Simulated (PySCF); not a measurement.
Work out the structure from these simulated measurements.

Formula: C5H7NSSi.

| Quantity | Value |
| --- | --- |
| Polarisability | 112.2 au [PBE0/def2-SVPD] |
| NMR, other nuclei | isotropic shieldings of nuclei other than C and H, by class: -63 (1 N), 449 (1 Si), 494 (1 S) ppm [GIAO PBE0/pcSseg-1] |
| UV, first state | lowest singlet excitation: 4.32 eV (287 nm, f = 0.036) [TDDFT PBE0/def2-SVPD] |
| Dipole | 3.93 D [PBE0/def2-SVPD] |
| 13C NMR | chemical shifts (computed TMS as zero) by class: 170.8 (1 C), 148.9 (1 C), 143.6 (1 C), 128.0 (1 C), 121.5 (1 C) ppm [GIAO PBE0/pcSseg-1] |
| Triplet | lowest triplet excitation (Tamm–Dancoff): 3.59 eV [TDA PBE0/def2-SVPD] |
| Rotational structure | rotational constants A, B, C: 3.128, 1.165, 0.859 GHz [GFN2-xTB] |

Gas-phase values; electronic properties from PySCF, density fitting. Levels stand in brackets. Geometry: GFN2-xTB, one conformer, isolated molecule. Each NMR value is the plain mean over a class of atoms that symmetry, rotation or inversion makes alike.

Task: Propose a structure and show how it fits.

Result: Numbering: `[SiH3:1][S:2][c:3]1[cH:4][cH:5][cH:6][cH:7][n:8]1`. Its formula, C5H7NSSi, gives 4 degrees of unsaturation: 1 ring and 3 π bonds in the structure found (Kekulé form). 5 carbons fall into 5 classes; from least to most shielded: substituted aromatic carbon [C3] (170.8 ppm), aromatic CH next to a ring nitrogen [C7] (148.9 ppm), aromatic CH carbon [C5] (143.6 ppm), aromatic CH carbon [C4] (128.0 ppm), aromatic CH carbon [C6] (121.5 ppm). The other shieldings belong to: -63 ppm, pyridine-type nitrogen [N8]; 449 ppm, SiH3 silicon [Si1]; 494 ppm, sulfur bonded to C and Si [S2]. S1 is mainly HOMO→LUMO (weight 0.96); the largest Löwdin shares of the orbital it empties are 0.48 on the sulfur bonded to C and Si, 0.11 on an aromatic CH carbon, 0.10 on the substituted aromatic carbon and 0.09 on an aromatic CH carbon, of the orbital it fills 0.24 on an aromatic CH carbon, 0.20 on the pyridine-type nitrogen, 0.14 on the aromatic CH next to a ring nitrogen and 0.13 on an aromatic CH carbon. The optimised geometry has point group Cs and is an asymmetric top. Structure: `[SiH3]SC1=CC=CC=N1`. Computed isomers that give other values at the same levels: `C=CC(=S)C[SiH2]C#N` (13C chemical shifts (computed TMS as zero) by class: 253.5 (1 C), 151.4 (1 C), 131.9 (1 C), 125.3 (1 C), 38.0 (1 C) ppm); `CSC1=CC[Si@H]1C#N` (13C chemical shifts (computed TMS as zero) by class: 155.2 (1 C), 147.9 (1 C), 124.3 (1 C), 23.0 (1 C), 22.6 (1 C) ppm); `[SiH3]Sc1ccncc1` (13C chemical shifts (computed TMS as zero) by class: 155.1 (2 C), 154.4 (1 C), 127.3 (2 C) ppm). The assignments are read from this structure; whether some other isomer fits the data as well wasn't checked.

Conformer computed: `[SiH3:1][S:2][c:3]1[cH:4][cH:5][cH:6][cH:7][n:8]1`: Si1–S2–C3–C4 180°.

Wall time of the runs with 15 atoms in the input: PBE0/pcSseg-1 NMR shielding (4 runs), 22 to 44 s each; TDDFT PBE0/def2-SVPD, 47 s. They ran on one thread of Arm Neoverse N1 or Intel Xeon 6975P-C (where recorded). The times give a sense of scale, and aren't a controlled comparison. Some hosts were shared with other jobs.
